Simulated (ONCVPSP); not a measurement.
# protactinium, ONCV: configuration errors across variants

```
Element                 : protactinium (Pa)
Generator               : ONCVPSP 4.0.1
Type                    : optimised norm-conserving Vanderbilt (ONCV)
Functional              : PBE
Relativity              : scalar-relativistic
Frozen core             : [Xe] 4f14
Valence charge          : 23
Reference configuration : 5d10 5f2 6s2 6p6 6d1 7s1.75 7p0.25
Partial waves           : 6s+7s: rc 2.20 bohr, ncon 4, nbas 7, qcut 4.8 1/bohr, 2 projectors; 6p+7p: rc 3.10 bohr, ncon 4, nbas 7, qcut 5.7 1/bohr, 2 projectors; 5d+6d: rc 1.40 bohr, ncon 5, nbas 10, qcut 10.2 1/bohr, 2 projectors; 5f: rc 1.20 bohr, ncon 4, nbas 8, qcut 9.4 1/bohr, 1 projector
Local potential         : polynomial inside 0.90 bohr (lpopt 5, dvloc0 1 Ha)
Core correction         : Teter function fitted to the true core (icmod 2), fcfact 0.6
```

All-electron excitation energies from the reference (eV): (1) 5d10 5f2 6s2 6p6 6d1 7s2 7p0 -0.754; (2) 5d10 5f2 6s2 6p6 6d1 7s1 7p0 5.834; (3) 5d10 5f2 6s2 6p6 6d1 7s0 7p0 17.659; (4) 5d10 5f2 6s2 6p6 6d1 7s0 7p1 9.705.

1 further variants failed, have other tests or too few solved ones, and are left out.

A true bound ghost makes a file unfit for plane-wave use even where its test errors are small: the radial tests pick states by their node count and pass the ghost by.

Errors AE − PS in meV (a dash: test not solved or not reliable):

```tsv
change	(1)	(2)	(3)	(4)	bound ghosts	GHOST(+) flags above zero
base	+0.4	-3.2	-8.4	-4.7	s, p	s
all radii but the core radius scaled by about 1.28 (s 2.82, p 3.98, d 1.80, f 1.54 bohr); local potential polynomial inside 1.16 bohr (lpopt 5, dvloc0 1 Ha)	+0.4	-3.2	-7.8	-5.0	s, p	none
d: nbas 9	+0.4	-3.2	-8.4	-4.7	s, p	s
core correction Teter function fitted to the true core (icmod 2), fcfact 0.4	+0.4	-3.2	-8.4	-4.7	s, p	s
s: qcut 4.1	+0.4	-3.2	-8.8	-5.1	s, p	s
p: rc 2.52	+0.4	-3.3	-9.1	-5.1	s, p	s
local potential polynomial inside 0.90 bohr (lpopt 5, dvloc0 4.5 Ha)	+0.4	-3.2	-8.4	-4.7	s, p	none
```

Question: Give the same row for: core correction Teter function, fcfact 2.25, rcfact 1.65.

Answer: +0.4, -3.2, -8.5, -4.7; bound ghosts: s, p; GHOST(+) flags above zero: s.

Run times: 8 timed runs behind this took 9.8 to 14 s of wall time each (median 10 s), on one thread (processor not recorded).
